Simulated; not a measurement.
Isomers of CH5FOSi, relaxed with PBE0-D4/def2-TZVP; electronic energies, one conformer each and not always the lowest. Functionals use def2-TZVPP; CBS adds triple-zeta CCSD(T) − MP2 to the MP2 limit of def2-TZVPP and def2-QZVPP.

**Question.** Order them by energy at frozen-core CCSD(T)/CBS, lowest first. (Best estimate.)
A. `C[SiH](O)F`
B. `CO[SiH2]F`
C. `FCO[SiH3]`
D. `OC(F)[SiH3]`

**Answer.** A (0.0 kJ/mol), B (109.1 kJ/mol), C (315.6 kJ/mol), D (427.8 kJ/mol).

**Question.** How do B2PLYP, PBE-D4, B3LYP, HF/CBS(def2) place them (kJ/mol, against `C[SiH](O)F`)? (An estimate is asked.)

**Answer.** The calculation gave: 
| isomer | B2PLYP | PBE-D4 | B3LYP | HF/CBS(def2) |
| --- | --- | --- | --- | --- |
| `CO[SiH2]F` | 103.9 | 107.0 | 100.4 | 91.7 |
| `OC(F)[SiH3]` | 421.7 | 390.4 | 409.6 | 429.7 |
| `FCO[SiH3]` | 306.5 | 294.2 | 298.0 | 296.0 |

B3LYP here is the variant with VWN-RPA as its local correlation; programs differ in this.

Wall times of runs on species here (9 atoms): PBE-D4/def2-TZVPP single point (4 runs), 2.5 to 3 s each; PBE0-D4/def2-TZVP vibrational analysis (4 runs), 1.8 to 2.2 min each. They ran on 2 threads of Arm Neoverse V1 (where recorded). Some hosts were shared, and the program was a development build.
